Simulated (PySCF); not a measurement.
## A barrier at the coupled-cluster level

Start structure (CH8FNSi, singlet), relaxed at PBE0-D4/def2-TZVP:

Si1  (0.002, 0.701, 0.682)
C2  (0.572, -1.031, 1.033)
H3  (-1.368, 0.964, 1.189)
H4  (0.930, 1.692, 1.299)
N5  (-0.106, 0.906, -1.064)
H6  (-0.923, -0.442, -1.608)
F7  (-1.364, -1.260, -1.851)
H8  (0.604, -1.215, 2.110)
H9  (1.575, -1.203, 0.635)
H10  (-0.108, -1.750, 0.572)
H11  (0.777, 0.887, -1.560)
H12  (-0.619, 1.723, -1.369)
(Å)

The step: CH₇NSi ([CH3][SiH2][NH2]) + HF → SiNH₄F ([NH2][SiH2][F]) + CH₄; bonds formed: Si1–F7, C2–H6; bonds broken: Si1–C2, H6–F7. Program: PySCF 2.14 with density fitting (its default auxiliary sets; JK sets also for MP2 and CCSD(T)). Basis: def2-TZVPP and def2-QZVPP. Cores are frozen in the correlated methods. Extrapolation: Hartree–Fock as exp(−7.88 √X), correlation as X^−2.97. Energies below are by CCSD(T) at an estimated basis limit (MP2 extrapolated from triple and quadruple zeta, plus CCSD(T) − MP2 in triple zeta).

(1) What are the electronic barrier and the energy of the step, from the start structure to the end structure? (An estimate is asked for; the value comes from the calculation.)

No T1 diagnostic of these runs exceeds 0.012.

## Answers

(1) Computed: Barrier 41.34 kcal/mol; step energy -27.74 kcal/mol (downhill); reverse barrier, their difference, 69.09 kcal/mol. Barrier and step energy count from the start structure, the reverse barrier from the end structure.

The saddle point: One imaginary mode of 954i cm⁻¹.
```csv
pair,start (Å),saddle (Å),end (Å)
Si1–F7,3.48,1.99,1.61
C2–H6,3.09,1.33,1.09
Si1–C2,1.86,2.10,4.32
H6–F7,0.96,1.20,2.59
```

Zero-point energy (harmonic, PBE0-D4): ZPE is 58.44 kcal/mol at the start and 56.43 kcal/mol at the saddle, so the barrier goes from 41.34 to 39.34 kcal/mol.

Labels in which every atom is bracketed show which atoms are joined, not bond orders.

For scale, one of the runs: CCSD(T)/def2-TZVPP, 247 basis functions, launched by `OMP_NUM_THREADS=4 python run.py`. Hardware: 4 CPU threads of an AMD EPYC 9R45, shared host. Wall time 7.4 min; peak host memory 5.4 GiB.
